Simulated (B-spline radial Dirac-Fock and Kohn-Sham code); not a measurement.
# Binding energies of Lr⁵⁹⁺ at several levels of theory

System: the Lr⁵⁹⁺ ion in the configuration [Kr] 4d8.

The density-functional columns are spherical, spin-unpolarised Dirac-Kohn-Sham results without Breit or QED terms: −ε is minus the orbital energy of the initial state and ΔSCF the difference of two total energies. The reference in the last column comes from Dirac-Fock ΔSCF + Breit + QED. All numbers are from a radial atomic solver, in eV; a selection of levels is shown. For the 1s level of heavy atoms much of the gap between ΔSCF and the reference is the Breit and QED part, -1106.6 eV here; for other levels the error of the functional can be larger.

| level | LDA −ε | LDA ΔSCF | Dirac-Fock |
| --- | --- | --- | --- |
| 1s | 156417.0 | 157395.2 | 156274.8 |
| 2s | 33186.1 | 33407.6 | 33401.1 |
| 2p1/2 | 32299.5 | 32584.2 | 32413.9 |
| 2p3/2 | 25473.5 | 25685.4 | 25666.1 |
| 3s | 11010.0 | 11097.9 | 11161.3 |
| 3p1/2 | 10599.4 | 10693.8 | 10718.0 |
| 3p3/2 | 8947.7 | 9028.4 | 9068.3 |
| 4s | 4988.2 | 5034.1 | 5062.4 |
| 4p1/2 | 4800.0 | 4846.8 | 4854.9 |
| 4p3/2 | 4259.1 | 4301.0 | 4317.3 |
| 4d | 3911.8 | 3954.9 | 3950.4 |

Values without a named source are computed, but for edge energies of neutral atoms, which are taken from tables.
